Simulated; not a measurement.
Gas-phase electronic energies from the program, PBE0-D4/def2-TZVP geometries. CBS: MP2 limit from def2 TZ/QZ plus the TZ coupled-cluster correction, frozen cores. This one scheme is used for every species. Functionals use def2-TZVPP. B3LYP here is the variant with VWN-RPA as its local correlation; programs differ in this. Each species was taken in one conformer, which may not be the lowest.

Reaction (formal exchange of groups at the Al–O bond): `[OH][Al]([Cl])[Cl]` + `CCO` → `C[CH2][Al]([Cl])[Cl]` + `OO`

`[OH][Al]([Cl])[Cl]`:

Z-matrix (Å, degrees):
```
Al
O 1 1.677
Cl 1 2.080 2 121.5
Cl 1 2.070 2 118.5 3 -179.9
H 2 0.956 1 123.2 3 -0.1
```

`CCO`:

```xyz
9

C    -0.474   -0.005   -0.781
C     0.440    0.350    0.372
O     0.130   -0.356    1.556
H    -0.237    0.595   -1.663
H    -1.518    0.170   -0.512
H    -0.365   -1.058   -1.059
H     0.333    1.408    0.627
H     1.489    0.192    0.087
H     0.201   -1.296    1.372
```

`C[CH2][Al]([Cl])[Cl]`:

```xyz
10

C    -0.496    1.237    0.313
C     0.603    0.282   -0.149
Al    0.114   -1.592   -0.243
Cl   -1.802   -2.258    0.270
Cl    1.484   -3.046   -0.862
H    -0.141    2.271    0.343
H    -0.856    0.985    1.314
H    -1.363    1.207   -0.350
H     0.976    0.565   -1.141
H     1.481    0.350    0.505
```

`OO`:

Cartesian coordinates in Å:
```
O 0.709 0.082 0.256
O -0.495 0.346 -0.459
H 0.921 -0.805 -0.059
H -1.136 0.377 0.261
```

```csv
level,ΔE (kJ/mol),difference from CCSD(T)/CBS
LDA (SPW92),379.9,-17.7
PBE-D4,362.4,-35.2
revPBE-D4,358.9,-38.7
BLYP-D4,368.8,-28.8
r2SCAN-D4,388.0,-9.6
B97M-V,385.4,-12.2
PBE0-D4,380.0,-17.6
B3LYP-D4,384.6,-13.0
r2SCANh-D4,392.5,-5.1
r2SCAN0-D4,399.2,1.6
BHLYP-D4,405.6,8.0
CAM-B3LYP-D4,394.8,-2.8
ωB97M-V,386.7,-10.9
B2PLYP,397.7,0.1
PBE-QIDH,402.4,4.8
PBE,365.0,-32.6
revPBE,360.5,-37.1
BLYP,373.0,-24.6
r2SCAN,389.0,-8.6
PBE0,382.6,-15.0
B3LYP,388.6,-9.0
r2SCANh,393.7,-3.9
BHLYP,410.0,12.4
CAM-B3LYP,397.8,0.2
LC-ωPBE,390.2,-7.4
HF/def2-SVP,419.7,22.1
MP2/def2-SVP,401.6,4.0
CCSD/def2-SVP,390.7,-6.9
CCSD(T)/def2-SVP,384.4,-13.2
HF/def2-TZVPP,429.8,32.2
MP2/def2-TZVPP,410.1,12.5
SCS-MP2/def2-TZVPP,404.7,7.1
CCSD/def2-TZVPP,400.2,2.6
CCSD(T)/def2-TZVPP,393.4,-4.2
HF/def2-QZVPP,432.6,35.0
MP2/def2-QZVPP,413.4,15.8
SCS-MP2/def2-QZVPP,408.3,10.7
HF/CBS(def2),433.0,35.4
MP2/CBS(def2),414.3,16.7
CCSD/CBS(def2),404.4,6.8
CCSD(T)/CBS,397.6,0
```

Q: What do rigid-rotor, harmonic-oscillator terms from PBE0-D4/def2-TZVP frequencies (298.15 K, 1 bar) make of the CCSD(T)/CBS value? (Estimate.)

A: Computed: ΔZPE = -6.1 kJ/mol, ΔH = +394.1 kJ/mol, ΔS = 11 J/(mol·K), ΔG = +390.8 kJ/mol. Modes under 50 cm⁻¹ make the entropy rough.

Largest T1 diagnostic among the species: 0.011.

From r2SCAN to r2SCAN0 (25 % exact exchange), in def2-TZVPP and without D4, ΔE moves by +11.5 kJ/mol. In def2-TZVPP, CCSD(T) changes the Hartree–Fock value by −36.4 kJ/mol (the triples alone add −6.8 kJ/mol) and MP2 changes it by −19.7 kJ/mol. At CCSD(T), def2-SVP lies −13.2 kJ/mol from the extrapolated value and def2-TZVPP −4.2 kJ/mol.

CCSD(T)/CBS has its own doubt, a few kJ/mol and more with outer-core shells, so smaller differences from it don't rank the levels.

Wall-clock times of runs on species here (4 to 10 atoms): CCSD(T)/def2-SVP single point (4 runs), 0.2 to 3.4 s each on 2 to 4 threads; PBE0-D4/def2-TZVPP single point (4 runs), 0.45 to 3.8 s each on 2 to 4 threads; LC-wPBE/def2-TZVPP single point (2 runs), 1.4 to 3 s each on 4 threads; r2SCANh-D4/def2-TZVPP single point (4 runs), 1 to 5.5 s each on 2 to 4 threads; CCSD(T)/def2-QZVPP single point, 10 s on 2 threads; PBE0-D4/def2-TZVP vibrational analysis (4 runs), 4 s to 3.2 min each on 2 to 4 threads. They ran on Arm Neoverse V1 or Intel Xeon Platinum 8259CL (where recorded). Some hosts were shared, and the program was a development build.
